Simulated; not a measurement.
The numbers below are computed, except where a source is named.
Ionisation ladder of polonium, from Po XXIII to Po XLIV. Each ion is in the ground configuration listed by NIST, and IE = E(next ion) - E(this ion). Level of theory: scalar-relativistic Kohn-Sham, PBE, spin-polarised, spherical densities, finite nucleus; open shells are filled with parallel spins first (spin-orbit coupling, left out, can overturn this in heavy ions); Fermi nuclear charge, rms radius 5.5628 fm (a radial shooting solver on a logarithmic mesh with Libxc functionals).

| species | configuration | E (hartree) | IE, Delta-SCF (eV) | -e(HOMO) (eV) | HOMO | IE, NIST (eV) | kind | error (eV) |
|---|---|---|---|---|---|---|---|---|
| Po XXIII | [Kr] 4d10 4f14 5s2 | -21996.6551 | 658.99 | 644.63 | 5s | 670 | theory | -11.0 |
| Po XXIV | [Kr] 4d10 4f14 5s1 | -21972.4376 | 691.08 | 676.57 | 5s up | 700 | theory | -8.9 |
| Po XXV | [Kr] 4d10 4f14 | -21947.0407 | 786.03 | 760.99 | 4f | 740 | theory | +46.0 |
| Po XXVI | [Kr] 4d10 4f13 | -21918.1547 | 837.16 | 811.58 | 4f down | 800 | theory | +37.2 |
| Po XXVII | [Kr] 4d10 4f12 | -21887.3896 | 889.38 | 863.28 | 4f down | 870 | theory | +19.4 |
| Po XXVIII | [Kr] 4d10 4f11 | -21854.7053 | 942.68 | 916.06 | 4f down | 930 | theory | +12.7 |
| Po XXIX | [Kr] 4d10 4f10 | -21820.0627 | 997.00 | 969.89 | 4f down | 990 | theory | +7.0 |
| Po XXX | [Kr] 4d10 4f9 | -21783.4235 | 1052.3 | 1024.8 | 4f down | 1060 | theory | -7.7 |
| Po XXXI | [Kr] 4d10 4f8 | -21744.7506 | 1108.7 | 1080.6 | 4f down | 1120 | theory | -11.3 |
| Po XXXII | [Kr] 4d10 4f7 | -21704.0083 | 1180.2 | 1151.2 | 4f up | 1180 | theory | +0.2 |
| Po XXXIII | [Kr] 4d10 4f6 | -21660.6355 | 1239.5 | 1210.0 | 4f up | 1250 | theory | -10.5 |
| Po XXXIV | [Kr] 4d10 4f5 | -21615.0843 | 1299.8 | 1269.8 | 4f up | 1320 | theory | -20.2 |
| Po XXXV | [Kr] 4d10 4f4 | -21567.3181 | 1361.0 | 1330.6 | 4f up | 1380 | theory | -19.0 |
| Po XXXVI | [Kr] 4d10 4f3 | -21517.3012 | 1423.2 | 1392.3 | 4f up | 1440 | theory | -16.8 |
| Po XXXVII | [Kr] 4d10 4f2 | -21464.9987 | 1486.3 | 1455.0 | 4f up | 1510 | theory | -23.7 |
| Po XXXVIII | [Kr] 4d10 4f1 | -21410.3767 | 1550.4 | 1518.6 | 4f up | 1570 | theory | -19.6 |
| Po XXXIX | [Kr] 4d10 | -21353.4021 | 1879.7 | 1850.6 | 4d | 1865 | theory | +14.7 |
| Po XL | [Kr] 4d9 | -21284.3261 | 1940.6 | 1911.3 | 4d down | 1923 | theory | +17.6 |
| Po XLI | [Kr] 4d8 | -21213.0118 | 2001.9 | 1972.4 | 4d down | 1986 | theory | +15.9 |
| Po XLII | [Kr] 4d7 | -21139.4448 | 2063.5 | 2033.9 | 4d down | 2052 | theory | +11.5 |
| Po XLIII | [Kr] 4d6 | -21063.6129 | 2125.4 | 2095.7 | 4d down | 2115 | theory | +10.4 |
| Po XLIV | [Kr] 4d5 | -20985.5072 | 2204.1 | 2173.5 | 4d up | 2177 | theory | +27.1 |

Reference values: NIST Atomic Spectra Database (exp. = measured, semi-emp. = semi-empirical, theory = theoretical value adopted there). The ionisation energy per charge of the ion left behind rises most, in proportion, at Po XXXIX ([Kr] 4d10), from 40.799 to 48.196 eV. Open shells are spherical and high-spin; term and fine-structure splittings are not resolved. Spin-orbit splitting is averaged out at the scalar-relativistic level.

Time and hardware: 23 timed runs behind this needed 0.18 to 0.25 s of wall time each (median 0.21 s), on one thread (processor not recorded).
